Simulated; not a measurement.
Ga2(mu-NH2)2(Cl)4 (Cl4Ga2H4N2), SMILES [NH2][Ga]([Cl])[Cl].[NH2][Ga]([Cl])[Cl] (of the two monomers; the molecule is their bridged dimer), neutral, multiplicity 1. Atoms are numbered in the order given.

```xyz
12

Ga     1.4487     0.0000     0.0141
Ga    -1.4487     0.0000     0.0141
N      0.0000    -1.3794     0.0138
H      0.0000    -1.9838    -0.8112
H      0.0000    -1.9843     0.8385
Cl     2.4998     0.0000     1.9052
Cl     2.5009     0.0000    -1.8763
N      0.0000     1.3794     0.0138
H      0.0000     1.9838    -0.8112
H      0.0000     1.9843     0.8385
Cl    -2.4998     0.0000     1.9052
Cl    -2.5009     0.0000    -1.8763
```

Geometry: B3LYP-D3(BJ)/def2-SVP. The isomer is the one that the SMILES or the coordinates give; other isomers of the formula were not compared. One conformer was computed; it need not be the lowest.

Two levels are set side by side: PBE-D3(BJ)/def2-SVP and B3LYP-D3(BJ)/def2-SVP. Each level has its own optimised geometry; the coordinates shown are those of the second. Differences are taken from unrounded values.

```json
[
 {"quantity": "mean bond length (Å)", "B3LYP-D3(BJ)": "1.819", "PBE-D3(BJ)": "1.825", "PBE-D3(BJ) minus B3LYP-D3(BJ)": "0.006"},
 {"quantity": "bond Ga1–Ga2 (Å)", "B3LYP-D3(BJ)": "2.897", "PBE-D3(BJ)": "2.906", "PBE-D3(BJ) minus B3LYP-D3(BJ)": "0.008"},
 {"quantity": "bond Ga1–N3 (Å)", "B3LYP-D3(BJ)": "2.000", "PBE-D3(BJ)": "2.007", "PBE-D3(BJ) minus B3LYP-D3(BJ)": "0.007"},
 {"quantity": "bond Ga1–Cl6 (Å)", "B3LYP-D3(BJ)": "2.164", "PBE-D3(BJ)": "2.167", "PBE-D3(BJ) minus B3LYP-D3(BJ)": "0.004"},
 {"quantity": "bond Ga1–Cl7 (Å)", "B3LYP-D3(BJ)": "2.164", "PBE-D3(BJ)": "2.167", "PBE-D3(BJ) minus B3LYP-D3(BJ)": "0.004"},
 {"quantity": "bond Ga1–N8 (Å)", "B3LYP-D3(BJ)": "2.000", "PBE-D3(BJ)": "2.007", "PBE-D3(BJ) minus B3LYP-D3(BJ)": "0.007"},
 {"quantity": "bond Ga2–N3 (Å)", "B3LYP-D3(BJ)": "2.000", "PBE-D3(BJ)": "2.007", "PBE-D3(BJ) minus B3LYP-D3(BJ)": "0.007"},
 {"quantity": "bond Ga2–N8 (Å)", "B3LYP-D3(BJ)": "2.000", "PBE-D3(BJ)": "2.007", "PBE-D3(BJ) minus B3LYP-D3(BJ)": "0.007"},
 {"quantity": "bond Ga2–Cl11 (Å)", "B3LYP-D3(BJ)": "2.164", "PBE-D3(BJ)": "2.167", "PBE-D3(BJ) minus B3LYP-D3(BJ)": "0.004"},
 {"quantity": "bond Ga2–Cl12 (Å)", "B3LYP-D3(BJ)": "2.164", "PBE-D3(BJ)": "2.167", "PBE-D3(BJ) minus B3LYP-D3(BJ)": "0.004"},
 {"quantity": "bond N3–H4 (Å)", "B3LYP-D3(BJ)": "1.023", "PBE-D3(BJ)": "1.030", "PBE-D3(BJ) minus B3LYP-D3(BJ)": "0.007"},
 {"quantity": "bond N3–H5 (Å)", "B3LYP-D3(BJ)": "1.023", "PBE-D3(BJ)": "1.030", "PBE-D3(BJ) minus B3LYP-D3(BJ)": "0.007"},
 {"quantity": "bond N8–H9 (Å)", "B3LYP-D3(BJ)": "1.023", "PBE-D3(BJ)": "1.030", "PBE-D3(BJ) minus B3LYP-D3(BJ)": "0.007"},
 {"quantity": "bond N8–H10 (Å)", "B3LYP-D3(BJ)": "1.023", "PBE-D3(BJ)": "1.030", "PBE-D3(BJ) minus B3LYP-D3(BJ)": "0.007"}
]
```

Exact exchange shortens and stiffens bonds; PBE has none. Differences between two approximate levels are no errors against the true value.
